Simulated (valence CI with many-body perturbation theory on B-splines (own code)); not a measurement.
## Cf XCII: magnetic and hyperfine properties of the levels

Computed by valence CI with perturbative core correlation (CI+MBPT): five valence electrons over a frozen Dirac-Fock core [He], a basis of 9 s, 9 p, 8 d, 6 f, 3 g, 1 h functions for each j, with the one-electron correlation potential Σ1 (screened to all orders), the two-electron term Σ2, the three-electron term Σ3, Breit, model QED; selected single and double excitations, second order for the rest (own B-spline code, finite nucleus).

The last digits are not significant, and no measured levels were compared; by estimate large intervals hold to a few tenths of a per cent, small ones and those within an open d or f shell to about a per cent. Among the levels kept, up to 1500 cm⁻¹ of a level comes from second order outside the variational space, and about a tenth of that is noise between levels of different J, which matters for small intervals.

A/g_I is the dipole constant over the nuclear g factor μ/I (μ in nuclear magnetons, uniformly magnetised nucleus), B/Q the quadrupole constant per barn. Both hold the static response of the core; the bare values leave it out. Large factors of s and p1/2 electrons are usually good to 5 to 10 %; those of open d and f shells near neutrality can be off by tens of per cent, and small factors of p3/2, d and f electrons come from cancelling terms and can be off by a factor of two or in sign, in half-filled shells by more. B is blank for J = 1/2, where it vanishes, and for nearly pure S terms. Energies count from the lowest level.

Levels are named by their leading jj configuration (3d3/2^4 stands for four electrons in 3d with j = 3/2), which in mixed levels can hold well under half, so a name can repeat and another be missing. Letters in brackets count levels of one name in rising energy.

```csv
Level,E (eV),g,A/g_I (MHz),A/g_I bare,B/Q (MHz/b),B/Q bare
(2s^2 2p1/2^2 2p3/2) J=3/2,0,1.274,2100000,2140000,4380000,4380000
(2s^2 2p1/2 2p3/2^2) J=3/2,5424,1.409,-4780000,-4720000,115000,115000
(2s^2 2p1/2 2p3/2^2) J=5/2,5443,1.128,9020000,9030000,-6020,-6030
(2s^2 2p1/2 2p3/2^2) J=1/2,5531,0.567,3.66e+07,3.65e+07,,
(2s 2p1/2^2 2p3/2^2) J=5/2,5979,1.401,2.19e+07,2.18e+07,275000,275000
(2s 2p1/2^2 2p3/2^2) J=1/2,6141,1.922,1.01e+08,1.01e+08,,
(2s 2p1/2^2 2p3/2^2) J=3/2,6142,1.142,-1.78e+07,-1.75e+07,-234000,-234000
(2s^2 2p3/2^3) J=3/2,10980,1.264,2140000,2180000,-4520000,-4520000
(2s 2p1/2 2p3/2^3) J=3/2 [a],11454,1.569,2.19e+07,2.17e+07,-3450000,-3460000
(2s 2p1/2 2p3/2^3) J=5/2,11496,1.252,2.90e+07,2.88e+07,-4720000,-4730000
(2s 2p1/2 2p3/2^3) J=1/2,11611,1.303,-4.27e+07,-4.23e+07,,
(2s 2p1/2 2p3/2^3) J=3/2 [b],11612,0.960,179000,324000,-1650000,-1650000
(2p1/2^2 2p3/2^3) J=3/2,12225,1.269,2020000,2110000,-4430000,-4430000
(2s^2 2p1/2^2 3s) J=1/2,15163,1.966,2.93e+07,2.91e+07,,
(2s^2 2p1/2^2 3p1/2) J=1/2,15332,0.625,1.12e+07,1.11e+07,,
(2s^2 2p1/2^2 3p3/2) J=3/2,16948,1.306,645000,662000,1410000,1410000
(2s^2 2p1/2^2 3d3/2) J=3/2,17072,0.770,370000,370000,259000,260000
(2s 2p3/2^4) J=1/2,17083,1.880,1.02e+08,1.01e+08,,
(2s^2 2p1/2^2 3d5/2) J=5/2,17446,1.175,124000,124000,252000,253000
(2p1/2 2p3/2^4) J=1/2,17703,0.567,3.68e+07,3.67e+07,,
(2s^2 2p1/2 2p3/2 3s) J=3/2 [a],20624,1.627,3990000,3970000,2880000,2890000
(2s^2 2p1/2 2p3/2 3s) J=1/2,20639,1.269,-1.85e+07,-1.83e+07,,
(2s^2 2p1/2 2p3/2 3s) J=5/2,20640,1.269,1.45e+07,1.45e+07,4360000,4370000
(2s^2 2p1/2 2p3/2 3s) J=3/2 [b],20652,0.911,8550000,8600000,2470000,2470000
(2s^2 2p1/2 2p3/2 3p1/2) J=1/2,20788,1.712,-1.24e+07,-1.23e+07,,
(2s^2 2p1/2 2p3/2 3p1/2) J=3/2 [a],20793,1.092,6820000,6830000,870000,871000
(2s^2 2p1/2 2p3/2 3p1/2) J=5/2,20802,1.003,1.09e+07,1.09e+07,4340000,4350000
(2s^2 2p1/2 2p3/2 3p1/2) J=3/2 [b],20882,1.268,3320000,3360000,4410000,4420000
(2s 2p1/2^2 2p3/2 3s) J=5/2,21122,1.543,2.75e+07,2.73e+07,4410000,4420000
(2s 2p1/2^2 2p3/2 3s) J=3/2 [a],21168,1.373,3.07e+07,3.05e+07,2310000,2320000
(2s 2p1/2^2 2p3/2 3s) J=1/2,21268,0.813,-4.03e+07,-3.97e+07,,
(2s 2p1/2^2 2p3/2 3s) J=3/2 [b],21285,1.349,-9640000,-9460000,3170000,3170000
(2s 2p1/2^2 2p3/2 3p1/2) J=5/2,21302,1.278,2.38e+07,2.37e+07,4370000,4370000
(2s 2p1/2^2 2p3/2 3p1/2) J=3/2 [a],21305,1.602,3.05e+07,3.02e+07,3040000,3040000
(2s 2p1/2^2 2p3/2 3p1/2) J=1/2,21434,1.255,-3.42e+07,-3.37e+07,,
(2s 2p1/2^2 2p3/2 3p1/2) J=3/2 [b],21435,0.942,-1.18e+07,-1.16e+07,2400000,2400000
(2s^2 2p1/2^2 4s) J=1/2,22172,1.981,1.19e+07,1.18e+07,,
(2s^2 2p1/2^2 4p1/2) J=1/2,22239,0.643,4630000,4620000,,
(2s^2 2p1/2 2p3/2 3p3/2) J=5/2 [a],22393,1.389,-3560000,-3510000,4820000,4820000
(2s^2 2p1/2 2p3/2 3p3/2) J=1/2 [a],22398,1.539,-1.04e+07,-1.03e+07,,
```

Time and hardware: the run behind this took 2.4 min of wall time on one thread of Arm Neoverse V2. The host was shared, so the time is rough.
